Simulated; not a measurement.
GaMe2I (C₂H₆GaI). Charge 0, multiplicity 1. Geometry r2SCAN-D4/def2-SVP; atoms count from 1.

Cartesian coordinates in Å:
```
Ga 0.1543 0.2373 -0.4503
C 1.5950 -0.2842 0.7666
H 1.6219 -1.3826 0.8601
H 1.4103 0.1269 1.7726
H 2.5734 0.0649 0.4085
C -1.7762 0.0006 -0.2369
H -2.1335 0.6281 0.5966
H -2.0086 -1.0466 0.0166
H -2.3215 0.2818 -1.1486
I 0.8850 1.3739 -2.5852
```

In the def2 sets I takes a core potential; there is no spin–orbit coupling.

Estimate the Mulliken populations from the PBE0/def2-TZVP orbitals of the program.


```tsv
atom	charge (e)
Ga1	0.50
C2	-0.55
H3	0.15
H4	0.15
H5	0.16
C6	-0.55
H7	0.15
H8	0.15
H9	0.16
I10	-0.32
```
Mulliken values and Mayer orders depend strongly on the basis.

And the Mayer bond orders between bonded heavy atoms (over 0.3)?

Ga1–C2 0.99 (1.96 Å); Ga1–C6 0.99 (1.96 Å); Ga1–I10 1.03 (2.53 Å).
